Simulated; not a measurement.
Reactions of C₂H₇NSi (`C=C[SiH2]N`).

Isolated molecules relaxed with PBE0-D4/def2-TZVP; ΔE leaves out vibrations. CCSD(T)/CBS is the MP2 limit (def2-TZVPP, def2-QZVPP) plus CCSD(T) − MP2 in def2-TZVPP, frozen cores. This one scheme is used for every species, atoms too. Open shells (•) are unrestricted, without spin–orbit coupling. Spin–orbit coupling would lower the free atoms: a little for C, Si. Bonds to Br are less sure, by a few kJ/mol each and by 10 to 20 or more in all where they break to atoms, as the def2 sets lack core-valence functions. Scalar relativity is left out up to krypton. Each species was taken in one conformer, which may not be the lowest.

Task: Order these by ΔE at CCSD(T)/CBS, lowest first. (An estimate is asked.)
A. `C=C[SiH2]N` → `CN1C[SiH2]1`
B. `C=C[SiH2]N` + `O[SiH](F)F` → `C=C[SiH2]O[SiH](F)F` + NH₃
C. `C=C[SiH2]N` + HBr → `C=C[SiH2]Br` + NH₃
D. `C=C[SiH2]N` + `N[SiH3]` → `C=C[SiH2]N[SiH3]` + NH₃
E. `C=C[SiH2]N` → `CN(C)[SiH]`
F. `C=C[SiH2]N` → `C=N[SiH2]C`
G. `C=C[SiH2]N` → 2 C• + 7 H• + N• + Si•

Result: B (-66.3 kJ/mol), C (-52.9 kJ/mol), D (-17.0 kJ/mol), F (+25.9 kJ/mol), E (+108.4 kJ/mol), A (+152.3 kJ/mol), G (+4054.6 kJ/mol).

Largest T1 diagnostic: 0.015, for `CN(C)[SiH]`.

Wall times of runs on species here: PBE0-D4/def2-TZVP vibrational analysis (10 runs), 3.5 s to 5.3 min each. They ran on 2 to 4 threads of various AMD EPYC, Arm Neoverse and Intel Xeon processors (where recorded). Some shared hosts; development build.
